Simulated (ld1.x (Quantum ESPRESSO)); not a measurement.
PBE TM dataset for bismuth (Bi), non-relativistic all-electron reference.

ld1.x (Quantum ESPRESSO) 7.5 was run on this input:

```
&input
   title='Bi', zed=83., rel=0, dft='PBE', iswitch=3,
   config='[Xe] 4f14 5d10 6s2 6p2.75 6d-2',
   nld=3, rlderiv=2.90, eminld=-3.0, emaxld=5.0, deld=0.02
 /
 &inputp
   pseudotype=2, tm=.true., lloc=2,
   nlcc=.false.,
   file_pseudopw='Bi.UPF', file_wfcaegen='ae.wfc', file_wfcncgen='nc.wfc', file_beta='beta', file_chi='chi'
 /
3
6S  1  0   2.00   0.00  1.70  1.70  0.0
6P  2  1   2.75   0.00  2.65  2.65  0.0
6D  3  2  -2.00   0.10  2.30  2.30  0.0
 &test
   configts(1)='6s2 6p2.75'
 /
```

Command:

```bash
ld1.x < Bi.in > Bi.out
```

Output (shortened: banner, matrices, multipoles, cross overlaps and the repeated all-electron block are left out):

```
Program LD1 v.7.5
     --------------------------- All-electron run ----------------------------

     Bi

     atomic number is 83.00
     dft =PBE   lsd =0 sic =0 latt =0  beta=0.20 tr2=1.0E-14
     Exchange-correlation= PBE
                           (   1   4   3   4   0   0   0)
     mesh =1283 r(mesh) = 100.09897 a.u. xmin = -7.00 dx = 0.01250
     1 Ry =  13.60569312 eV

     n l     nl                  e(Ry)          e(Ha)          e(eV)
     1 0     1S 1( 2.00)     -5955.2041     -2977.6021    -81024.6795
     2 0     2S 1( 2.00)     -1006.5568      -503.2784    -13694.9032
     2 1     2P 1( 6.00)      -969.7959      -484.8980    -13194.7457
     3 0     3S 1( 2.00)      -241.4800      -120.7400     -3285.5030
     3 1     3P 1( 6.00)      -223.9391      -111.9696     -3046.8473
     4 0     4S 1( 2.00)       -54.3688       -27.1844      -739.7247
     4 1     4P 1( 6.00)       -46.6265       -23.3132      -634.3858
     3 2     3D 1(10.00)      -191.1991       -95.5995     -2601.3956
     5 0     5S 1( 2.00)        -9.3623        -4.6811      -127.3802
     5 1     5P 1( 6.00)        -6.7225        -3.3613       -91.4646
     4 2     4D 1(10.00)       -32.3173       -16.1586      -439.6988
     4 3     4F 1(14.00)       -12.8772        -6.4386      -175.2032
     5 2     5D 1(10.00)        -2.4097        -1.2048       -32.7853
     6 0     6S 1( 2.00)        -0.9610        -0.4805       -13.0745
     6 1     6P 1( 2.75)        -0.4653        -0.2327        -6.3311

     final scf error:  1.9E-15 reached in  29 iterations

     Etot =  -40198.436770 Ry,  -20099.218385 Ha, -546927.594719 eV

     Ekin =   40189.211537 Ry,   20094.605768 Ha,  546802.079027 eV
     Encl =  -95617.503397 Ry,  -47808.751699 Ha,-1300942.408409 eV
     Eh   =   15969.456768 Ry,    7984.728384 Ha,  217275.528132 eV
     Exc  =    -739.601678 Ry,    -369.800839 Ha,  -10062.793469 eV

     normalization and overlap integrals

     s(1S/1S) =  1.000000  <r> =   0.0182  <r2> =    0.0004  r(max) =   0.0120
     s(2S/2S) =  1.000000  <r> =   0.0766  <r2> =    0.0069  r(max) =   0.0660
     s(2P/2P) =  1.000000  <r> =   0.0647  <r2> =    0.0051  r(max) =   0.0507
     s(3S/3S) =  1.000000  <r> =   0.1925  <r2> =    0.0422  r(max) =   0.1793
     s(3P/3P) =  1.000000  <r> =   0.1831  <r2> =    0.0387  r(max) =   0.1684
     s(4S/4S) =  1.000000  <r> =   0.4198  <r2> =    0.1983  r(max) =   0.3940
     s(4P/4P) =  1.000000  <r> =   0.4220  <r2> =    0.2019  r(max) =   0.3940
     s(3D/3D) =  1.000000  <r> =   0.1595  <r2> =    0.0297  r(max) =   0.1312
     s(5S/5S) =  1.000000  <r> =   0.9253  <r2> =    0.9580  r(max) =   0.8553
     s(5P/5P) =  1.000000  <r> =   0.9889  <r2> =    1.1010  r(max) =   0.8991
     s(4D/4D) =  1.000000  <r> =   0.4252  <r2> =    0.2082  r(max) =   0.3843
     s(4F/4F) =  1.000000  <r> =   0.4318  <r2> =    0.2216  r(max) =   0.3391
     s(5D/5D) =  1.000000  <r> =   1.2120  <r2> =    1.6944  r(max) =   1.0316
     s(6S/6S) =  1.000000  <r> =   2.4426  <r2> =    6.7400  r(max) =   2.1036
     s(6P/6P) =  1.000000  <r> =   3.0406  <r2> =   10.6062  r(max) =   2.5059

     ------------------------ End of All-electron run ------------------------

     --------------------- Generating NC pseudopotential ---------------------

      Generating local pot.: lloc=2, matching radius rcloc =   2.3000

      Wfc   6S  rcut= 1.701  Using Troullier-Martins method

      Wfc   6P  rcut= 2.668  Using Troullier-Martins method

     ------------------- End of pseudopotential generation -------------------

     Computing logarithmic derivative in   2.89339
     Computing logarithmic derivative in   2.89339
     Computing the partial wave expansion
     R is outside the sphere for l=    0 j= 0.00
     R is outside the sphere for l=    1 j= 0.00
       no projector for channel:   2

     ---------------------- Testing the pseudopotential ----------------------

     Bi

     atomic number is 83.00   valence charge is  5.00
     dft =PBE   lsd =0 sic =0 latt =0  beta=0.20 tr2=1.0E-14
     mesh =1283 r(mesh) = 100.09897 xmin = -7.00 dx = 0.01250

     n l     nl             e AE (Ry)        e PS (Ry)    De AE-PS (Ry)
     1 0     6S   1( 2.00)       -0.96096       -0.96096       -0.00000
     2 1     6P   1( 2.75)       -0.46533       -0.46533        0.00000

     eps = 2.3E-15  iter =  6

     Etot =  -40198.436770 Ry,  -20099.218385 Ha, -546927.594719 eV
     Etotps =    -9.853330 Ry,      -4.926665 Ha,    -134.061378 eV

     Ekin =       2.811019 Ry,       1.405509 Ha,      38.245861 eV
     Encl =     -14.883532 Ry,      -7.441766 Ha,    -202.500773 eV
     Ehrt =       7.300389 Ry,       3.650195 Ha,      99.326857 eV
     Ecxc =      -2.233664 Ry,      -1.116832 Ha,     -30.390553 eV
     Epseu=      -2.847541 Ry,      -1.423771 Ha,     -38.742769 eV

     ---------------------- End of pseudopotential test ----------------------
```

Note: ghost states, extra bound levels that the all-electron valence spectrum of the same l lacks: s at -500.9 eV, p at -141.1 eV. A true bound ghost makes a file unfit for plane-wave use.

Generation and configuration tests took about 2 s on one core of a shared server CPU.

Transferability test of the new file with ld1.x, input:

```
&input
   title='Bi', zed=83., rel=0, dft='PBE', iswitch=2,
   config='[Xe] 4f14 5d10 6s2 6p2.75 6d-2'
 /
 &test
   file_pseudo='Bi.UPF', nconf=8,
   configts(1)='6s2 6p2.75',
   configts(2)='6s2 6p3',
   configts(3)='6s2 6p2',
   configts(4)='6s2 6p1',
   configts(5)='6s2 6p0',
   configts(6)='6s1 6p4',
   configts(7)='6s2 6p2.5',
   configts(8)='6s1 6p0'
 /
```

```bash
ld1.x < Bi.test.in > Bi.test.out
```

Pseudopotential blocks of its output, shortened (energy terms left out; the distinct warnings before each block abridged to one line each):

```
     ---------------------- Testing the pseudopotential ----------------------

     n l     nl             e AE (Ry)        e PS (Ry)    De AE-PS (Ry)
     1 0     6S   1( 2.00)       -0.96096       -0.96096       -0.00000
     2 1     6P   1( 2.75)       -0.46533       -0.46533        0.00000

     eps = 7.0E-15  iter =  7

     Etot =  -40198.436769 Ry,  -20099.218384 Ha, -546927.594699 eV
     Etotps =    -9.853330 Ry,      -4.926665 Ha,    -134.061384 eV

     ---------------------- End of pseudopotential test ----------------------

          ---------------------- Testing the pseudopotential ----------------------

     n l     nl             e AE (Ry)        e PS (Ry)    De AE-PS (Ry)
     1 0     6S   1( 2.00)       -0.83438       -0.83425       -0.00012
     2 1     6P   1( 3.00)       -0.34828       -0.34820       -0.00008

     eps = 1.5E-15  iter = 13

     Etot =  -40198.538366 Ry,  -20099.269183 Ha, -546928.977004 eV
     Etotps =    -9.954914 Ry,      -4.977457 Ha,    -135.443504 eV
     dEtot_ae =      -0.101598 Ry
     dEtot_ps =      -0.101584 Ry,   Delta E=      -0.000014 Ry

     ---------------------- End of pseudopotential test ----------------------

          ---------------------- Testing the pseudopotential ----------------------

     n l     nl             e AE (Ry)        e PS (Ry)    De AE-PS (Ry)
     1 0     6S   1( 2.00)       -1.36907       -1.36958        0.00051
     2 1     6P   1( 2.00)       -0.84350       -0.84384        0.00034

     eps = 9.2E-15  iter = 27

     Etot =  -40197.948276 Ry,  -20098.974138 Ha, -546920.948418 eV
     Etotps =    -9.364708 Ry,      -4.682354 Ha,    -127.413345 eV
     dEtot_ae =       0.488493 Ry
     dEtot_ps =       0.488622 Ry,   Delta E=      -0.000129 Ry

     ---------------------- End of pseudopotential test ----------------------

          ---------------------- Testing the pseudopotential ----------------------

     n l     nl             e AE (Ry)        e PS (Ry)    De AE-PS (Ry)
     1 0     6S   1( 2.00)       -1.96467       -1.96503        0.00036
     2 1     6P   1( 1.00)       -1.39748       -1.39686       -0.00062

     eps = 3.4E-15  iter = 22

     Etot =  -40196.831934 Ry,  -20098.415967 Ha, -546905.759809 eV
     Etotps =    -8.248241 Ry,      -4.124121 Ha,    -112.223039 eV
     dEtot_ae =       1.604835 Ry
     dEtot_ps =       1.605089 Ry,   Delta E=      -0.000254 Ry

     ---------------------- End of pseudopotential test ----------------------

          ---------------------- Testing the pseudopotential ----------------------

     n l     nl             e AE (Ry)        e PS (Ry)    De AE-PS (Ry)
     1 0     6S   1( 2.00)       -2.60533       -2.59898       -0.00635  !
     2 1     6P   1( 0.00)       -1.99576       -1.98500       -0.01076  !

     eps = 5.1E-15  iter = 65

     Etot =  -40195.138633 Ry,  -20097.569317 Ha, -546882.721280 eV
     Etotps =    -6.559186 Ry,      -3.279593 Ha,     -89.242271 eV
     dEtot_ae =       3.298135 Ry
     dEtot_ps =       3.294144 Ry,   Delta E=       0.003991 Ry

     ---------------------- End of pseudopotential test ----------------------

          ---------------------- Testing the pseudopotential ----------------------

     n l     nl             e AE (Ry)        e PS (Ry)    De AE-PS (Ry)
     1 0     6S   1( 1.00)       -0.88183       -0.87938       -0.00245
     2 1     6P   1( 4.00)       -0.38440       -0.38437       -0.00003

     eps = 9.6E-15  iter = 21

     Etot =  -40198.046522 Ry,  -20099.023261 Ha, -546922.285126 eV
     Etotps =    -9.464184 Ry,      -4.732092 Ha,    -128.766781 eV
     dEtot_ae =       0.390246 Ry
     dEtot_ps =       0.389146 Ry,   Delta E=       0.001100 Ry

     ---------------------- End of pseudopotential test ----------------------

          ---------------------- Testing the pseudopotential ----------------------

     n l     nl             e AE (Ry)        e PS (Ry)    De AE-PS (Ry)
     1 0     6S   1( 2.00)       -1.09262       -1.09278        0.00016
     2 1     6P   1( 2.50)       -0.58719       -0.58731        0.00011

     eps = 7.9E-15  iter = 14

     Etot =  -40198.305295 Ry,  -20099.152647 Ha, -546925.805904 eV
     Etotps =    -9.721845 Ry,      -4.860922 Ha,    -132.272436 eV
     dEtot_ae =       0.131474 Ry
     dEtot_ps =       0.131485 Ry,   Delta E=      -0.000011 Ry

     ---------------------- End of pseudopotential test ----------------------

          Warning: convergence not achieved
     Warning: n=1, l=0 expected 0 nodes, found 1
     Warning: n=2, l=1 expected 0 nodes, found 1
     ---------------------- Testing the pseudopotential ----------------------

     n l     nl             e AE (Ry)        e PS (Ry)    De AE-PS (Ry)
     1 0     6S   1( 1.00)       -3.33038       -3.77390        0.44351  !
     2 1     6P   1( 0.00)       -2.67385       -2.67385        0.00000

     eps = 6.1E-05  iter =201

     Etot =  -40192.173552 Ry,  -20096.086776 Ha, -546842.379297 eV
     Etotps =    -3.773897 Ry,      -1.886948 Ha,     -51.346482 eV
     dEtot_ae =       6.263217 Ry
     dEtot_ps =       6.079433 Ry,   Delta E=       0.183783 Ry

     ---------------------- End of pseudopotential test ----------------------
```
